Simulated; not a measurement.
`CC[N]([GeH3])[SiH](C)C`, charge 0, multiplicity 1.

(1) Give a relaxed structure at PBE0-D4/def2-TZVP. (Best estimate.)

Results:

(1) The calculation gave: 
```xyz
22

C     1.3993    2.2299    0.8027
C     1.3777    0.7117    0.8302
N     0.0775    0.1419    0.4886
Ge   -1.2549    0.3058    1.7431
Si   -0.1109   -0.5370   -1.0883
C     0.7713   -2.1789   -1.2519
C    -1.9246   -0.7375   -1.4905
H     1.1144    2.5993   -0.1852
H     2.3950    2.6124    1.0431
H     0.6978    2.6464    1.5315
H     2.1282    0.3323    0.1254
H     1.6969    0.3578    1.8193
H    -0.5590    0.3397    3.1170
H    -2.0835    1.5970    1.5693
H    -2.1990   -0.9031    1.6435
H     0.5124    0.4010   -2.0745
H     0.3265   -2.9260   -0.5888
H     0.7124   -2.5539   -2.2778
H     1.8292   -2.0882   -0.9923
H    -2.4695    0.2044   -1.3891
H    -2.0330   -1.0735   -2.5254
H    -2.4041   -1.4815   -0.8499
```
This is one stationary point; other conformers may exist.

Wall-clock time of a run on this molecule (22 atoms): PBE0-D4/def2-TZVP relaxation, 62 s. It ran on one NVIDIA H100 GPU, with 5 threads of AMD EPYC 7R13. The host and GPU were shared, and the program was a development build.
